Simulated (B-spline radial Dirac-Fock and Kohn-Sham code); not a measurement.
## Binding energies of Po⁺ at several levels of theory

System: the Po⁺ ion, [Xe] 4f14 5d10 6s2 6p3.

The density-functional columns are spherical, spin-unpolarised Dirac-Kohn-Sham results without Breit or QED terms: −ε is minus the orbital energy of the initial state and ΔSCF the difference of two total energies. The reference in the last column comes from Dirac-Fock (average of configuration) total-energy differences with a finite nucleus, the Breit interaction including its frequency dependence, and self-energy and vacuum-polarisation corrections. All numbers are from a radial B-spline solver, in eV; a selection of levels is shown. The Kohn-Sham columns are given as differences from the reference. For the 1s level of heavy atoms much of the gap between ΔSCF and the reference is the Breit and QED part, -536.4 eV here; for other levels the error of the functional can be larger.

| level | PBE −ε − DF | PBE ΔSCF − DF | LDA −ε − DF | LDA ΔSCF − DF | Dirac-Fock |
| --- | --- | --- | --- | --- | --- |
| 1s | -68.2 | +600.6 | -139.8 | +526.6 | 93111.7 |
| 2s | -165.7 | -40.8 | -176.8 | -51.5 | 16951.2 |
| 2p1/2 | -111.5 | +51.3 | -116.9 | +46.1 | 16254.9 |
| 2p3/2 | -139.6 | -6.8 | -142.3 | -9.4 | 13826.9 |
| 3s | -98.6 | -61.2 | -101.6 | -64.0 | 4178.4 |
| 3p1/2 | -79.2 | -38.7 | -80.5 | -39.8 | 3866.6 |
| 3p3/2 | -80.1 | -44.4 | -80.6 | -44.8 | 3315.6 |
| 3d3/2 | -57.4 | -14.2 | -57.3 | -14.0 | 2812.3 |
| 3d5/2 | -59.5 | -18.0 | -59.3 | -17.7 | 2697.8 |
| 4s | -57.0 | -39.7 | -58.5 | -41.2 | 1012.2 |
| 4p1/2 | -48.5 | -31.3 | -49.2 | -32.0 | 875.6 |
| 4p3/2 | -47.7 | -31.7 | -48.5 | -32.5 | 737.9 |
| 4d3/2 | -34.9 | -19.0 | -35.0 | -19.1 | 516.3 |
| 4d5/2 | -34.8 | -19.2 | -34.9 | -19.3 | 490.7 |
| 4f5/2 | -15.8 | -0.3 | -15.4 | +0.1 | 200.2 |
| 4f7/2 | -16.0 | -0.7 | -15.6 | -0.3 | 194.4 |
| 5s | -20.6 | -11.4 | -20.4 | -11.1 | 200.3 |
| 5p3/2 | -16.0 | -7.7 | -15.9 | -7.6 | 123.4 |
| 5d3/2 | -6.7 | +0.6 | -6.5 | +0.8 | 50.37 |
| 5d5/2 | -6.7 | +0.5 | -6.6 | +0.6 | 46.93 |
| 6s | -4.1 | +0.8 | -3.8 | +1.2 | 28.98 |
| 6p | -3.3 | +0.8 | -3.0 | +1.0 | 16.45 |

Values without a named source are computed, but for edge energies of neutral atoms, which are taken from tables.
